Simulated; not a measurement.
`C[CH2][Ga]([OH])[F]` + H–F → `C[CH2][Ga]([F])[F]` + H₂O at 700 K and 1 bar (ligand exchange at a Ga–O bond).

Program: an electronic-structure code. Geometries: PBE0-D4/def2-TZVP. ΔE: electronic, gas phase. CBS: MP2 limit from def2 TZ/QZ plus the TZ coupled-cluster correction, frozen cores. This one scheme is used for every species. For Ga outer-core shells are correlated without core-valence functions, which leaves a few kJ/mol of doubt a bond. Scalar relativity is left out up to krypton. Each species was taken in one conformer, which may not be the lowest.

```
              species  CCSD(T)/CBS energy (Eh)  H − E (kJ/mol)  S (J/(mol·K))
`C[CH2][Ga]([OH])[F]`              -2178.71042           293.7          490.9
                  H–F               -100.39570            45.2          198.5
 `C[CH2][Ga]([F])[F]`              -2202.73789           257.3          478.1
                  H₂O                -76.37941            80.5          218.4
```

H − E and S are ideal-gas, rigid-rotor, harmonic terms from PBE0-D4/def2-TZVP, for one conformer and one mirror image of each species. 1 Eh = 2625.50 kJ/mol, R = 8.31446 J/(mol·K).

Question: By hand: ΔE, ΔH, ΔS and ΔG.

Answer: ΔE = (-2202.73789) + (-76.37941) − (-2178.71042) − (-100.39570) = -0.01118 Eh = -29.4 kJ/mol. Δ(H − E) = 257.3 + 80.5 − 293.7 − 45.2 = -1.1, so ΔH = -30.5 kJ/mol. ΔS = 478.1 + 218.4 − 490.9 − 198.5 = 7.1 J/(mol·K). ΔG = -30.5 − 700 × (7.1)/1000 = -35.5 kJ/mol.

Question: By hand: the equilibrium constant, and the temperature at which ΔG would vanish if ΔH and ΔS stayed fixed.

Answer: log₁₀ K = −ΔG/(RT ln 10) = 2.6. ΔH and −TΔS have one sign here, so there is no such temperature.

The number of gas molecules stays the same, so ΔS is small and ΔH decides. A doubt of 5 kJ/mol in ΔE shifts log₁₀ K by 0.4 here. Other conformers and mirror images would add mixing entropy, several J/(mol·K) or more a flexible species. Modes under 60 cm⁻¹, often nearly free rotors, make the harmonic entropy too high. These are equilibria of isolated gas molecules and say nothing of rates. Largest T1 diagnostic: 0.013 (customary marks: 0.02 for closed shells, 0.045 for open ones).

ΔS is within the doubt of such terms, so its sign, and with it that verdict, could turn.

Wall times of runs on species here (2 to 11 atoms): PBE0-D4/def2-TZVP relaxation (4 runs), 0.76 s to 3 min each; PBE0-D4/def2-TZVP vibrational analysis (4 runs), 0.8 s to 2.9 min each. They ran on 2 to 4 threads of Arm Neoverse V1 (where recorded). Some hosts were shared with other jobs. The program was a development build.
